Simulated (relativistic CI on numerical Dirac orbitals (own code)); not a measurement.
**Hs⁸⁴⁺: computed level list**

These numbers are calculated, not measured: Dirac-Coulomb-Breit CI, orbitals from a KLI potential per configuration, a model potential for QED, unscaled Slater integrals (own radial code, finite nucleus).

CI space (outside the closed core [Ne]): 3s²3p⁶3d⁶, 3s²3p⁵3d⁷, 3s²3p⁴3d⁸, 3s3p⁶3d⁷, 3p⁶3d⁸, 3s3p⁵3d⁸, 3s²3p⁶3d⁵4s, 3s²3p⁶3d⁵4p, 3s²3p⁴3d⁷4s, 3s²3p⁶3d⁵4d, 3s²3p⁵3d⁶4s, 3s²3p⁶3d⁵4f, 3s²3p⁶3d⁴4s², 3s²3p⁶3d⁵5s, 3s²3p⁵3d⁵4s², 3s3p⁶3d⁶4s. Levels of other configurations are missing.

The lowest level is 3s²3p⁶3d⁶ ³F4, with 43 % of that term; Hund's rules for 3s²3p⁶3d⁶ give ⁵D with J = 4, of which the calculation keeps J, while another term leads.

```csv
No.,Configuration,Term,J,E (Ry),%,jj configuration (%)
1,3s²3p⁶3d⁶,³F,4,0.0000,43,3d5/2^2 (100)
2,3s²3p⁶3d⁶,³P,2,1.1085,34,3d5/2^2 (100)
3,3s²3p⁶3d⁶,³P,0,3.7097,60,3d5/2^2 (99)
4,3s²3p⁶3d⁶,⁵D,4,29.7693,47,3d3/2^3 3d5/2^3 (100)
5,3s²3p⁶3d⁶,⁵D,3,29.8591,50,3d3/2^3 3d5/2^3 (100)
6,3s²3p⁶3d⁶,³H,6,30.4265,62,3d3/2^3 3d5/2^3 (100)
7,3s²3p⁶3d⁶,⁵D,1,30.5346,38,3d3/2^3 3d5/2^3 (100)
8,3s²3p⁶3d⁶,³G,5,30.5593,63,3d3/2^3 3d5/2^3 (100)
9,3s²3p⁶3d⁶,³F,2,31.6495,46,3d3/2^3 3d5/2^3 (100)
10,3s²3p⁶3d⁶,³D,3,31.7960,35,3d3/2^3 3d5/2^3 (100)
11,3s²3p⁶3d⁶,³P,0,32.8088,50,3d3/2^3 3d5/2^3 (99)
12,3s²3p⁶3d⁶,¹G,4,33.5314,51,3d3/2^3 3d5/2^3 (100)
13,3s²3p⁶3d⁶,³F,3,33.8034,60,3d3/2^3 3d5/2^3 (100)
14,3s²3p⁶3d⁶,³P,1,33.8762,77,3d3/2^3 3d5/2^3 (100)
15,3s²3p⁶3d⁶,¹D,2,33.9157,33,3d3/2^3 3d5/2^3 (99)
16,3s²3p⁶3d⁶,⁵D,2,60.2514,66,3d3/2^2 3d5/2^4 (100)
17,3s²3p⁶3d⁶,⁵D,0,60.5522,68,3d3/2^2 3d5/2^4 (100)
18,3s²3p⁶3d⁶,³H,4,60.6772,42,3d3/2^2 3d5/2^4 (100)
19,3s²3p⁶3d⁶,³H,5,61.0976,63,3d3/2^2 3d5/2^4 (100)
20,3s²3p⁶3d⁶,⁵D,3,61.1062,40,3d3/2^2 3d5/2^4 (100)
21,3s²3p⁶3d⁶,¹I,6,61.2848,62,3d3/2^2 3d5/2^4 (100)
22,3s²3p⁶3d⁶,³F,3,62.1483,42,3d3/2^2 3d5/2^4 (100)
23,3s²3p⁶3d⁶,³D,1,62.3176,51,3d3/2^2 3d5/2^4 (100)
24,3s²3p⁶3d⁶,¹G,4,62.3434,47,3d3/2^2 3d5/2^4 (100)
25,3s²3p⁶3d⁶,³F,2,62.6920,35,3d3/2^2 3d5/2^4 (100)
26,3s²3p⁶3d⁶,³F,2,64.2463,62,3d3/2^2 3d5/2^4 (100)
27,3s²3p⁶3d⁶,³F,4,64.8120,63,3d3/2^2 3d5/2^4 (100)
28,3s²3p⁶3d⁶,¹D,2,66.8434,68,3d3/2^2 3d5/2^4 (100)
29,3s²3p⁶3d⁶,¹S,0,69.2037,74,3d3/2^2 3d5/2^4 (99)
30,3p⁵3d⁷(4F),⁵G°,6,69.5092,54,3p3/2^3 3d5/2^3 (100)
```

Energies count from the lowest computed level; ° marks odd parity. Percentages are summed over parent terms; the parents shown are those of the largest component, closed shells are left out there. Filled j subshells are mostly left out of the jj labels.

The mean weight of the leading LS term, summed over parents, in these 30 levels is 53 %, and that of the leading jj configuration (from the same eigenvectors) 100 %, so jj coupling describes them better and the LS labels are nominal.

At this charge energies of transitions that change n are usually good to better than 1 %, and those within a shell (Δn = 0) to a few per cent.

LS names give the leading component of a level, which can be under half, so a name can repeat, a term be missing and a line seem to break the LS rules.

Time and hardware: the calculation behind this took 1.4 s of wall time on one thread (processor not recorded).
